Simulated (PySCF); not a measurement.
Geometry (Å), atoms numbered from 1 in this order:
```xyz
8

Cu   -0.0113    0.0074   -2.8073
N    -0.0178   -0.0054   -0.9277
C    -0.0061   -0.0045    0.2275
C     0.0063   -0.0047    1.6748
H     0.2711    0.9952    2.0482
H     0.7448   -0.7312    2.0439
H    -0.9872   -0.2783    2.0586
H     0.0002    0.0214   -4.3180
```

- B3LYP/pcSseg-1 (pcSseg-2 on Cu) with gauge-including orbitals
- coordinates at the PBE0-D3(BJ)/def2-SVP level
- run in PySCF 2.14.0 with density-fitted response routines
- one averaged value for each set of equivalent atoms, in vacuum, one computed conformer, non-relativistic Hamiltonian

Shifts are taken against calculated references (same method and geometry level): TMS for $^{13}$C and $^{1}$H; $^{15}$N against NH3.

```json
{"atoms": "N2", "nucleus": "$^{15}$N", "count": "1", "δ (ppm)": "?"}
{"atoms": "H5/H6/H7", "nucleus": "$^{1}$H", "count": "3", "δ (ppm)": "2.07"}
{"atoms": "H8", "nucleus": "$^{1}$H", "count": "1", "δ (ppm)": "-0.26"}
{"atoms": "C3", "nucleus": "$^{13}$C", "count": "1", "δ (ppm)": "?"}
{"atoms": "C4", "nucleus": "$^{13}$C", "count": "1", "δ (ppm)": "0.8"}
```

Fill in the missing shifts.

## Answers


- C3: 109.2 ppm, carbon bonded to C, N
- N2: 241.6 ppm, nitrogen bonded to C, Cu

Shifts are as computed, not scaled to solution data. Of 1211 compounds with measured shifts, 218 miss one by over three times the rms of a fit or turn the order of signals round; such compounds aren't used in these exercises. Experimental scales use liquid or dissolved standards, which lie at an offset from isolated NH3 (liquid NH3: subtract about 20 ppm). Unscaled 15N shifts of sp2 nitrogen come out 20 to 40 ppm too high even then.

Cost: the B3LYP/pcSseg-1 Cu:pcSseg-2 NMR shielding run behind this (8 atoms in its input) took 9.4 s on one thread (processor not recorded).
